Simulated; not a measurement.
Task: Coulomb parameter of the 4f shell of the terbium ion Tb+ in the model configuration [Xe] 4f9 6s1, as a second difference U = [E(n + 0.5) + E(n - 0.5) - 2 E(n)] / (0.5)^2 with all orbitals relaxed. "Bare": the charge of the atom changes with n. "Screened": the 6s shell takes up the change at fixed total charge, which measures U(4f,4f) + U(6s,6s) - 2 U(4f,6s). Calculated with a radial shooting solver on a logarithmic mesh with Libxc functionals: scalar-relativistic Kohn-Sham, PBE, spin-unpolarised, spherical densities, point nucleus. Estimate both.

Result: U(bare) = 14.175 eV, U(screened by 6s) = 5.729 eV, against the Slater integral F0(4f,4f) = 28.692 eV with frozen orbitals.

Cost: 5 timed runs behind this needed 0.15 to 0.18 s of wall time each (median 0.17 s), on one thread (processor not recorded).
